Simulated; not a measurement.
Relaxation path of H8OSi3 (drawn as [SiH3]O[SiH2][SiH3]). Method: PBE0/def2-TZVP, restricted.

```xyz
12

O      1.3340     0.2303     0.7643
Si    -0.2235    -0.4616     1.0173
Si    -1.8013     0.8306     0.0987
Si     1.8554    -0.2872    -0.7927
H     -0.4766    -0.5299     2.4638
H     -0.3157    -1.8323     0.4849
H     -3.1262     0.2613     0.3856
H     -1.7132     2.1842     0.6660
H     -1.5995     0.8940    -1.3562
H      1.9784    -1.7534    -0.8280
H      0.9138     0.1663    -1.8286
H      3.1742     0.2977    -1.0750
```
Charge 0, spin multiplicity 1.

Energy above the end point at the optimiser's evaluations (trial steps that it rejected included):

(evaluation, kcal/mol): (1, 11.23); (5, 0.39); (10, 0.14); (14, 0.12); (18, 0.11); (23, 0.09); (27, 0.09); (31, 0.09); (36, 0.08); (40, 0.08); (44, 0.08); (48, 0.07); (53, 0.08); (57, 0.06); (61, 0.05); (66, 0.06); (70, 0.03); (74, 0.02); (79, 0.00); (83, 0.00)

Distances along the way (Å):

```json
[
 {"evaluation": "1", "Si2–Si3": "2.24", "O1–Si4": "1.72", "O1–Si2": "1.72"},
 {"evaluation": "17", "Si2–Si3": "2.35", "O1–Si4": "1.63", "O1–Si2": "1.64"},
 {"evaluation": "33", "Si2–Si3": "2.35", "O1–Si4": "1.63", "O1–Si2": "1.64"},
 {"evaluation": "50", "Si2–Si3": "2.35", "O1–Si4": "1.63", "O1–Si2": "1.64"},
 {"evaluation": "66", "Si2–Si3": "2.34", "O1–Si4": "1.64", "O1–Si2": "1.64"},
 {"evaluation": "83", "Si2–Si3": "2.34", "O1–Si4": "1.64", "O1–Si2": "1.64"}
]
```

Outcome: the intended bonds are there; minimum (C1).
